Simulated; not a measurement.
Geometry optimisation, RKS B3LYP-D4/STO-3G.

The input (input.yaml):

```yaml
crystal:
  periodic: [false, false, false]
  atoms:
    - { symbol: "N", position_ang: [-1.4197, -0.8178, 0.9047] }
    - { symbol: B, position_ang: [-0.0772, -0.9822, 0.3161] }
    - { symbol: Si, position_ang: [0.5353, -2.7811, -0.0047] }
    - { symbol: B, position_ang: [1.0212, 0.3138, 0.0179] }
    - { symbol: Si, position_ang: [0.3931, 2.1349, 0.2945] }
    - { symbol: P, position_ang: [-0.919, 2.8291, -1.3369] }
    - { symbol: H, position_ang: [-1.3406, -0.227, 1.7831] }
    - { symbol: H, position_ang: [-1.9675, -0.1651, 0.2146] }
    - { symbol: H, position_ang: [0.9041, -2.9275, -1.3718] }
    - { symbol: H, position_ang: [-0.4755, -3.7446, 0.4074] }
    - { symbol: H, position_ang: [1.7593, -3.0172, 0.8448] }
    - { symbol: H, position_ang: [2.0882, 0.0968, -0.2625] }
    - { symbol: H, position_ang: [1.5358, 3.0265, 0.322] }
    - { symbol: H, position_ang: [-0.3396, 2.2636, 1.6152] }
    - { symbol: H, position_ang: [-0.0101, 2.3387, -2.3667] }
    - { symbol: H, position_ang: [-1.7107, 1.6365, -1.3333] }
basis:
  gaussian: { orbitals: STO-3G }
hamiltonian:
  xc: b3lyp
  dispersion: d4
relax:
  f_tol: 0.02
  max_steps: 40
```

Run as:

```bash
$ dft run input.yaml --threads 1 --pin off --max-ram 2048MiB --backend cpu --events-out ev --progress --plain --runs-dir out
```

Where does it end, and by what steps?

The run ended unconverged. Limits of this set-up: minimal basis. After 39 steps the energy has fallen by 2.812 eV; H8 moved furthest, 2.87 Å.

```
step  energy less start (eV)  largest force component (eV/Å)  accepted
   0                  0.0000                           2.091       yes
   2                 -0.6871                           1.884       yes
   4                 -1.2986                           2.649       yes
   6                 -2.1475                           1.483       yes
   8                 -2.3836                           1.833       yes
  10                 -2.4727                           0.664       yes
  12                 -2.4877                           0.133       yes
  14                 -2.5010                           0.146       yes
  16                 -2.5127                           0.235       yes
  18                 -2.5406                           0.499       yes
  20                 -2.6070                           0.564       yes
  22                 -2.6722                           0.818       yes
  24                 -2.7425                           0.336       yes
  26                 -2.7674                           0.519       yes
  28                 -2.7882                           0.148       yes
  30                 -2.7940                           0.040       yes
  32                 -2.7982                           0.132       yes
  34                 -2.8035                           0.071       yes
  36                 -2.8063                           0.161       yes
  38                 -2.8103                           0.074       yes
  39                 -2.8116                           0.087       yes
```

```xyz
16
Properties=species:S:1:pos:R:3
N -0.705 -1.142 2.137
B -0.043 -0.787 0.967
Si -0.166 -2.033 -0.571
B 0.820 0.570 0.707
Si 0.048 2.199 -0.062
P 0.197 2.152 -2.291
H -0.723 -0.566 3.006
H -1.236 -2.028 2.274
H -0.591 -1.380 -1.789
H -1.110 -3.097 -0.304
H 1.110 -2.656 -0.843
H 1.988 0.554 0.849
H 0.732 3.392 0.389
H -1.350 2.365 0.267
H 1.461 1.527 -2.293
H -0.455 0.907 -2.399
```

Run time: 3.4 min on 1 thread of Arm Neoverse V1, with other jobs on the host, peak memory 0.16 GiB.
